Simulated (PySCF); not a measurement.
Unrelated species, one level of theory. The calculation used TDDFT B3LYP/def2-SVPD, vertical, gas phase, core orbitals frozen in the response in PySCF. Geometries: GFN2-xTB; one conformer of each isolated species. Triplets are in the Tamm–Dancoff approximation.

Problem. Rank by computed LUMO energy, highest first.
A. `C1PC=1CC`
B. `C=C(F)[Si]1(O)[SiH2]O[SiH2]1`
C. `FC(F)([Si@@H](N)C#C)F`
D. `C[C@@H](C#N)[Si](F)(F)F`
E. `N#CC=C=O`

Solution. A (-0.27 eV), D (-0.66 eV), C (-1.01 eV), B (-1.43 eV), E (-2.60 eV).

```json
{"SMILES": "CCC1=CP1", "LUMO (eV)": "-0.27", "HOMO (eV)": "-6.34", "T1 (eV)": "4.00", "first f ≥ 0.01 (nm)": "241", "gap (eV)": "6.08", "S1 (eV)": "5.15", "S1 mainly": "H→L (91%)"}
{"SMILES": "C[C@@H](C#N)[Si](F)(F)F", "LUMO (eV)": "-0.66", "HOMO (eV)": "-9.47", "T1 (eV)": "6.41", "first f ≥ 0.01 (nm)": "157", "gap (eV)": "8.82", "S1 (eV)": "7.60", "S1 mainly": "H→L (47%)"}
{"SMILES": "C#C[Si@H](N)C(F)(F)F", "LUMO (eV)": "-1.01", "HOMO (eV)": "-7.92", "T1 (eV)": "4.95", "first f ≥ 0.01 (nm)": "212", "gap (eV)": "6.91", "S1 (eV)": "5.84", "S1 mainly": "H→L (68%)"}
{"SMILES": "C=C(F)[Si]1(O)[SiH2]O[SiH2]1", "LUMO (eV)": "-1.43", "HOMO (eV)": "-7.05", "T1 (eV)": "4.14", "first f ≥ 0.01 (nm)": "246", "gap (eV)": "5.62", "S1 (eV)": "4.67", "S1 mainly": "H→L (92%)"}
{"SMILES": "N#CC=C=O", "LUMO (eV)": "-2.60", "HOMO (eV)": "-7.81", "T1 (eV)": "3.33", "first f ≥ 0.01 (nm)": "199", "gap (eV)": "5.21", "S1 (eV)": "3.63", "S1 mainly": "H→L (99%)"}
```

H and L stand for HOMO and LUMO.

Time and hardware: 5 timed runs behind this (TDDFT B3LYP/def2-SVPD; inputs of 6 to 15 atoms) took 6.1 s to 1.8 min of wall time each (median 76 s), on one thread of various Arm Neoverse and Intel Xeon processors (where recorded). Some hosts were shared with other jobs.
